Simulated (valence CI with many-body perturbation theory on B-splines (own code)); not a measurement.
Results of a calculation; reference values are marked as such.
Og CXIV: what the settings do

Level of theory: valence CI with perturbative core correlation (CI+MBPT): three valence electrons over a frozen Dirac-Fock core [He], a basis of 6 s, 6 p, 5 d, 3 f, 1 g functions for each j, with the one-electron correlation potential Σ1, the two-electron term Σ2, the three-electron term Σ3, Breit, model QED; selected CI, second order for the rest, scaled by the run's own slope (own B-spline code, finite nucleus).

The last digits are not significant, and no measured levels were compared; by estimate large intervals hold to a few tenths of a per cent, small ones and those within an open d or f shell to about a per cent. The start configuration was taken from a lighter ion of the sequence.

The reference run has the lowest level (2s^2 2p1/2) J=1/2 and an ionisation energy of 62383.5 eV. Its largest variational space holds 3092 state functions.

Levels are named by their leading jj configuration (3d3/2^4 stands for four electrons in 3d with j = 3/2), which in mixed levels can hold well under half, so a name can repeat and another be missing. Letters in brackets count levels of one name in rising energy.

Changed runs:
A. highest l in the core sums 6 → 4
B. cutoff of virtual states (hartree) 27848 → 748000
C. scale of Σ2 1 → 1.2; logarithmic knot step 0.27 → 0.4
D. start configuration 2s2 2p1 → 2s2 3p1 (bad on purpose)

Excitation energies of the reference run in × 10³ cm⁻¹, and shifts in cm⁻¹:

| Level | Reference | A | B | C |
| --- | --- | --- | --- | --- |
| (2s 2p1/2^2) J=1/2 | 3198.6 | -23 | +414 | -2654 |
| (2s^2 2p3/2) J=3/2 | 125396 | +14 | +1119 | -444 |
| (2s 2p1/2 2p3/2) J=3/2 [a] | 126782 | -7.1 | +1420 | -1783 |
| (2s 2p1/2 2p3/2) J=5/2 | 126997 | -7.0 | +1473 | -2003 |
| (2s 2p1/2 2p3/2) J=3/2 [b] | 128391 | -7.0 | +1459 | -2271 |
| (2s 2p1/2 2p3/2) J=1/2 | 128460 | -7.0 | +1483 | -2444 |
| (2p1/2^2 2p3/2) J=3/2 | 131600 | -29 | +1558 | -4525 |
| (2s 2p3/2^2) J=5/2 | 252654 | +8.7 | +2484 | -1960 |
| (2s 2p3/2^2) J=1/2 | 254484 | +8.7 | +2496 | -2085 |
| (2s 2p3/2^2) J=3/2 | 254522 | +8.7 | +2497 | -2450 |
| (2p1/2 2p3/2^2) J=3/2 | 256014 | -14 | +2556 | -3506 |
| (2p1/2 2p3/2^2) J=5/2 | 256057 | -14 | +2554 | -3440 |
| Ionisation energy (eV) | 62383.5 | +0.003 | +0.15 | -0.064 |

Run D: It gave no result: the start configuration must fill the lowest shells above the core. The program said: "3p is not the lowest shell of its kind above the core".

Timing: 4 of the runs behind this took 3.7 to 4.4 s of wall time each, on one thread of Intel Xeon Platinum 8488C (Sapphire Rapids). The hosts were shared, so the times are rough.
